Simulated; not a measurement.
Calculated with an electronic-structure code (gas phase, PBE0-D4/def2-TZVP geometries, no zero-point term in ΔE). CCSD(T)/CBS is the MP2 limit (def2-TZVPP, def2-QZVPP) plus CCSD(T) − MP2 in def2-TZVPP, frozen cores. Functionals use def2-TZVPP. Each species was taken in one conformer, which may not be the lowest.

`FC[SiH2][SiH3]` + `N=C(O)F` → `O/C(F)=N/[SiH3]` + `FC[SiH3]`  (cleavage of the Si–Si bond)

```csv
level,ΔE (kJ/mol)
B2PLYP,-53.0
SCS-MP2/def2-TZVPP,-58.3
SCS-MP2/def2-QZVPP,-59.1
CCSD/CBS(def2),-48.8
```

(1) What does CCSD(T)/CBS give? (An estimate is asked.)

Largest T1 diagnostic among the species: 0.013.

Results:

(1) The calculation gave: -47.2 kJ/mol. The listed levels differ from it by -5.8, -11.1, -11.9, -1.6 kJ/mol.

In def2-TZVPP, CCSD(T) changes the Hartree–Fock value by +18.6 kJ/mol (the triples alone add +1.6 kJ/mol) and MP2 changes it by +8.7 kJ/mol. From PBE to PBE0 (25 % exact exchange), in def2-TZVPP and without D4, ΔE moves by −4.6 kJ/mol.

CCSD(T)/CBS has its own doubt, a few kJ/mol and more with outer-core shells, so smaller differences from it don't rank the levels.

Wall-clock times of runs on species here (6 to 11 atoms): PBE0-D4/def2-TZVPP single point (4 runs), 1.2 to 3.1 s each on 2 to 4 threads; PBE0-D4/def2-TZVP vibrational analysis (3 runs), 36 s to 2.1 min each on 2 threads. They ran on AMD EPYC 7B13 or Arm Neoverse V2. The hosts were shared, so the times are rough. The program was a development build.
